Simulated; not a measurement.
Computed with an electronic-structure code on PBE0-D4/def2-TZVP structures; ΔE is electronic, products minus reactants. CCSD(T)/CBS is the MP2 limit (def2-TZVPP, def2-QZVPP) plus CCSD(T) − MP2 in def2-TZVPP, frozen cores. This one scheme is used for every species. DFT in def2-TZVPP. For Ge outer-core shells are correlated without core-valence functions, which leaves a few kJ/mol of doubt a bond. Scalar relativity is left out up to krypton. One conformer a species, not always the lowest.

Consider the ligand exchange at the Si–O bond: `CO[SiH2][O][GeH3]` + NH₃ → `CO[SiH2]N` + `[OH][GeH3]`.

```tsv
species	PBE0 energy (Eh)
`CO[SiH2][O][GeH3]`	-2559.44313
NH₃	-56.51575
`CO[SiH2]N`	-461.61114
`[OH][GeH3]`	-2154.32795
```

Work out ΔE.

ΔE = (-461.61114) + (-2154.32795) − (-2559.44313) − (-56.51575) = 0.01979 Eh = +52.0 kJ/mol. CCSD(T)/CBS gives +61.0 kJ/mol.

Largest T1 diagnostic among the species: 0.012.

The D4 term adds +5.0 kJ/mol with B3LYP and +3.0 kJ/mol with PBE0; it sums over pairs of atoms, weighted by their polarisabilities, and B3LYP, whose exchange is more repulsive, gets the larger term. From PBE to PBE0 (25 % exact exchange), in def2-TZVPP and without D4, ΔE moves by +4.1 kJ/mol.

B3LYP here is the variant with VWN-RPA as its local correlation; programs differ in this.

Wall times of runs on species here (4 to 13 atoms): PBE0-D4/def2-TZVPP single point (4 runs), 0.4 to 3.4 s each on 2 to 4 threads, plus one NVIDIA H100 GPU for one of the runs; CCSD(T)/def2-QZVPP single point (3 runs), 10 to 29 s each on 2 to 4 threads, plus one NVIDIA H100 GPU for one of the runs. They ran on AMD EPYC 7R13 or Intel Xeon 6975P-C. The hosts and some GPUs were shared, and the program was a development build.
